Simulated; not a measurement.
Results of a calculation; reference values are marked as such.
Question: Ionisation of Rn, [Rn], to Rn+, [Hg] 6p5, under several functionals. Scalar-relativistic Kohn-Sham, spin-polarised, spherical densities, point nucleus; open shells are filled with parallel spins first (spin-orbit coupling, left out, can overturn this in heavy ions); a radial shooting solver on a logarithmic mesh with Libxc functionals. Known Delta-SCF values: exchange-only B88 10.587 eV; SOGGA 11.533 eV; revPBE 11.532 eV. What does XLYP give, and what is its highest occupied eigenvalue?

Answer: 11.452 eV by Delta-SCF; the 6p eigenvalue is -7.564 eV. NIST: 10.749 eV (measured).

Time and hardware: 12 timed runs behind this needed 0.47 to 0.79 s of wall time each (median 0.49 s), on one thread (processor not recorded).
